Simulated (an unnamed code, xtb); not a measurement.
PBE against B3LYP (VWN5) for C2H9FSi2, multiplicity 1. Each level is taken at its own relaxed geometries (xtb for GFN2-xTB; the unnamed code for the rest; where no basis is named, def2-TZVP; DFT functionals carry a dispersion term only where D3 is named).

The structure compared is the lowest at B3LYP (VWN5) among those that both levels reach and that pass the checks made (modes over 15 cm⁻¹, clear bonding, no singlet with degenerate open orbitals and, where defined, T1 under 0.022 for singlets or 0.03 for open shells and <S²> within 0.1 of the pure value). Its geometry at B3LYP (VWN5):

```xyz
14

Si     1.8163     0.6994     0.6549
C      0.9382    -0.7064    -0.1843
Si    -0.9193    -0.8726     0.1192
C     -1.8943     0.5182    -0.6812
F      3.3726     0.6994     0.2357
H      1.2647     2.0120     0.2482
H      1.7626     0.5641     2.1274
H      1.4135    -1.6397     0.1381
H      1.1024    -0.6282    -1.2650
H     -1.3735    -2.1769    -0.4281
H     -1.1761    -0.8875     1.5832
H     -1.7248     0.5471    -1.7603
H     -1.6171     1.4920    -0.2719
H     -2.9651     0.3790    -0.5160
```
Charge 0, spin multiplicity 1.

```
quantity                                                           GFN2-xTB    PBE  B3LYP (VWN5)  PBE − B3LYP (VWN5)
-----------------------------------------------------------------  --------  -----  ------------  ------------------
FCC[SiH2][SiH3] (C1) above C[SiH2]C[SiH2]F (C1) (kcal/mol)             45.2   57.2          61.4                -4.3
C[C@@H]([SiH3])[SiH2]F (C1) above C[SiH2]C[SiH2]F (C1) (kcal/mol)      -2.5   14.3          14.5                -0.2
C[SiH2][Si@@H](C)F (C1) above C[SiH2]C[SiH2]F (C1) (kcal/mol)             -   -0.1           2.1                -2.1
C[Si@H]([SiH3])CF (C1) above C[SiH2]C[SiH2]F (C1) (kcal/mol)           51.9   53.5          57.8                -4.3
CC[SiH2][SiH2]F (C1) above C[SiH2]C[SiH2]F (C1) (kcal/mol)              1.4   14.6          16.6                -1.9
C[C@H](F)[SiH2][SiH3] (C1) above C[SiH2]C[SiH2]F (C1) (kcal/mol)       45.1   60.3          64.5                -4.3
mean C–H bond (Å)                                                     1.088  1.101         1.094              +0.007
mean C–Si bond (Å)                                                    1.896  1.879         1.875              +0.004
mean F–Si bond (Å)                                                    1.616  1.624         1.612              +0.013
mean Si–H bond (Å)                                                    1.463  1.497         1.483              +0.014
highest mode (cm⁻¹)                                                    3047   3058          3101                 -43
harmonic zero-point energy (kcal/mol)                                 61.86  61.49         63.30               -1.82
```

A dash: that level gave no like point that passes the checks.

Energy differences are electronic, without zero-point terms. The ab initio and DFT runs are restricted. Only some starts were tried; other isomers or loose complexes may lie lower. Modes are matched by rank, not by symmetry. 

B3LYP (VWN5) is itself an approximate functional, so these are differences between two approximations. Differences are taken before rounding.
Bonds are judged by distance (1.2 times the sum of covalent radii, 1.32 for bridging hydrogen, 1.5 where pieces are held stiffly; atoms across a flat four-ring of two O, N, S or halogen bridges, and doubly bridged s-block atoms, are not joined).
